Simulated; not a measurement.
F+, configuration [He] 2s2 2p4 (the NIST ground configuration). All-electron calculation, scalar-relativistic Kohn-Sham, PBE, spin-polarised, spherical densities, finite nucleus; open shells are filled with parallel spins first; Fermi nuclear charge, rms radius 2.8976 fm. Program: a radial shooting solver on a logarithmic mesh with Libxc functionals.

Radial electron density D(r) = 4 pi r^2 rho(r):

| r (bohr) | D(r) (e/bohr) | spin D(r) |
|---|---|---|
| 0.01419 | 0.8940 | -0.00000201 |
| 0.01575 | 1.070 | 0.00000987 |
| 0.01747 | 1.276 | 0.0000302 |
| 0.01939 | 1.517 | 0.0000635 |
| 0.02151 | 1.797 | 0.000117 |
| 0.02387 | 2.120 | 0.000199 |
| 0.02649 | 2.489 | 0.000326 |
| 0.02916 | 2.874 | 0.000501 |
| 0.03235 | 3.339 | 0.000781 |
| 0.0359 | 3.857 | 0.00120 |
| 0.03983 | 4.423 | 0.00181 |
| 0.0442 | 5.034 | 0.00271 |
| 0.04904 | 5.682 | 0.00402 |
| 0.05441 | 6.353 | 0.00590 |
| 0.06038 | 7.031 | 0.00860 |
| 0.067 | 7.692 | 0.0124 |
| 0.07434 | 8.312 | 0.0178 |
| 0.08249 | 8.857 | 0.0253 |
| 0.09153 | 9.296 | 0.0358 |
| 0.1016 | 9.596 | 0.0501 |
| 0.1127 | 9.726 | 0.0694 |
| 0.125 | 9.666 | 0.0954 |
| 0.1387 | 9.403 | 0.130 |
| 0.154 | 8.944 | 0.174 |
| 0.1708 | 8.312 | 0.232 |
| 0.1895 | 7.551 | 0.304 |
| 0.2103 | 6.721 | 0.394 |
| 0.2334 | 5.896 | 0.503 |
| 0.259 | 5.152 | 0.633 |
| 0.2873 | 4.562 | 0.783 |
| 0.3188 | 4.181 | 0.952 |
| 0.3538 | 4.035 | 1.14 |
| 0.3925 | 4.122 | 1.33 |
| 0.4356 | 4.402 | 1.52 |
| 0.4833 | 4.807 | 1.69 |
| 0.5363 | 5.248 | 1.84 |
| 0.595 | 5.633 | 1.93 |
| 0.6603 | 5.877 | 1.97 |
| 0.7326 | 5.919 | 1.94 |
| 0.8064 | 5.755 | 1.86 |
| 0.8948 | 5.361 | 1.71 |
| 0.9929 | 4.779 | 1.51 |
| 1.102 | 4.068 | 1.27 |
| 1.222 | 3.301 | 1.03 |
| 1.356 | 2.547 | 0.789 |
| 1.505 | 1.864 | 0.576 |
| 1.67 | 1.292 | 0.397 |
| 1.853 | 0.8446 | 0.257 |
| 2.056 | 0.5195 | 0.157 |
| 2.282 | 0.2993 | 0.0888 |
| 2.532 | 0.1606 | 0.0466 |
| 2.809 | 0.07966 | 0.0224 |
| 3.117 | 0.03619 | 0.00968 |
| 3.459 | 0.01492 | 0.00371 |
| 3.838 | 0.005530 | 0.00123 |

D(r) has 2 maxima, at r = 0.115, 0.710 bohr, and minima at 0.357 bohr, inside which lie 2.20 electrons.

Timing: the run behind this took 0.14 s of wall time on one thread (processor not recorded).
